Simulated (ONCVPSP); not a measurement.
**PBE ONCV dataset for V, scalar-relativistic all-electron reference.**

vanadium, optimised norm-conserving Vanderbilt (ONCV), made with ONCVPSP 4.0.1 (PBE, scalar-relativistic). Core [Ne], reference 3s2 3p6 3d3 4s2. Waves: 3s+4s: rc 1.80 bohr, ncon 3, nbas 8, qcut 6.5 1/bohr, 2 projectors; 3p: rc 1.05 bohr, ncon 3, nbas 6, qcut 8.4 1/bohr, 2 projectors, debl 2.1 Ha; 3d: rc 1.85 bohr, ncon 4, nbas 9, qcut 8.1 1/bohr, 2 projectors, debl 1.1 Ha. Local part: polynomial inside 0.85 bohr (lpopt 5, dvloc0 2 Ha). Core correction: Teter function, fcfact 4.25, rcfact 1.65.

Question: Estimate the cutoffs (Ha) at which the residual kinetic energy of the hardest occupied pseudo-wave falls to 1 and 0.1 mHa per electron.

Answer: 26 Ha and 42 Ha.

Question: What does a ghost test show?

Answer: No bound ghost flagged; no localised positive-energy state flagged.

Question: Tests: 3s2 3p6 3d3 4s1; 3s2 3p6 3d3 4s0; 3s2 3p6 3d2 4s0; 3s2 3p6 3d2 4s2 4p1. Which has the largest error in its energy relative to the reference configuration, and how large is it?

Answer: 3s2 3p6 3d2 4s2 4p1, with +81 meV (all-electron minus pseudo) on +5.78 eV.

Run time: the ONCVPSP run behind this took 4 s on one thread (processor not recorded).
